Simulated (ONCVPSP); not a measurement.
**phosphorus: ONCV pseudisation with PBE, non-relativistic reference atom.**

ONCVPSP 4.0.1 input, shortened (lines: element, Z, core and valence counts, functional; n l f; lmax; l rc ep ncon nbas qcut; lloc lpopt rc5 dvloc0; l nproj debl; icmod fcfact rcfact), PBE, non-relativistic:

```
  P 15.00    3    2        4      upf
    1    0    2.00
    2    0    2.00
    2    1    6.00
    3    0    1.75
    3    1    3.25
    2
    0    1.60    0.00    5    8    4.60
    1    1.90    0.00    4    8    3.90
    2    1.65    0.10    4    9    5.00
    4    4    1.50    0.00
    0    2    3.70
    1    2    3.10
    2    1    3.90
    3    4.25    1.05
```

All-electron outer shells of the reference configuration (PBE, non-relativistic, ld1.x):

| shell | level (eV) | outermost node (bohr) | outermost maximum (bohr) |
| --- | --- | --- | --- |
| 2s | -173.45 | 0.14 | 0.42 |
| 2p | -124.89 | – | 0.36 |
| 3s | -14.08 | 0.66 | 1.58 |
| 3p | -5.66 | 0.64 | 1.83 |

Calculated quality:

| Item | Value |
| --- | --- |
| Cutoffs needed | 10 Ha and 20 Ha (the cutoffs (Ha) at which the residual kinetic energy of the hardest occupied pseudo-wave falls to 1 and 0.1 mHa per electron) The cutoffs count occupied waves only; projector 2 of the s channel, the hardest unoccupied one, needs 43 Ha at the loose tolerance. |
| Ghost test | no bound ghost flagged; GHOST(+) flagged for s at 207.9 eV |
| Largest excitation error | +13 meV (all-electron minus pseudo) for 3s2 3p0, out of 4 test configurations |
| rms error of d²Exc/dni dnj | 1.64 mHa without and 1.35 mHa with the model core |

Generation and tests took about 3.7 s on one core of a shared server CPU.
